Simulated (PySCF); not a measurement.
CH$_{3}$NO$_{3}$Si (SMILES O=C=N[SiH](O)O), singlet, at a GFN2-xTB geometry; CASSCF(6,7)/6-31G (PySCF).

Starting point, a job that works:

Input for PySCF:
```python
from pyscf import gto, scf, mcscf
import numpy

mol = gto.M(
    atom='''
Si   -0.87240692    0.00251360    0.37249256
O    -1.52664318   -1.17282029   -0.51211585
O    -1.61405972    1.39029749   -0.01220672
N     0.80505753    0.23924421    0.00157235
C     1.92553368   -0.14633222   -0.06559990
O     3.04362728   -0.42454028   -0.16421233
H    -1.00538507   -0.41160305    1.75295255
H    -1.91763982   -0.99250531   -1.36375936
H    -1.27527806    2.22870656    0.28678319
''',
    basis='6-31g',
    verbose=4,
)

mf = scf.RHF(mol)
mf.kernel()
mc = mcscf.CASSCF(mf, 7, 6)
mc.fix_spin_(ss=0.0)
mc.kernel()
occ = numpy.linalg.eigvalsh(mc.fcisolver.make_rdm1(mc.ci, mc.ncas, mc.nelecas))[::-1]
ss = mc.fcisolver.spin_square(mc.ci, mc.ncas, mc.nelecas)[0]
print('natural occupations', occ.round(4), ' <S^2>', round(ss, 4))
```

It converges to -607.60270 Eh.

Edit:
```diff
 mf.kernel()
-mc = mcscf.CASSCF(mf, 7, 6)
+mc = mcscf.CASSCF(mf, 65, 6)
 mc.fix_spin_(ss=0.0)
```

Question: What does the program do after this edit?

Answer: The active space reaches past the basis. The run stops with an error: `AssertionError`.

Edit:
```diff
 mf.kernel()
-mc = mcscf.CASSCF(mf, 7, 6)
+mc = mcscf.CASSCF(mf, 6, 7)
 mc.fix_spin_(ss=0.0)
```

Question: Predict the outcome of the edited job.

Answer: The numbers of orbitals and electrons are swapped; PySCF takes orbitals first. The run stops with an error: `AssertionError`.
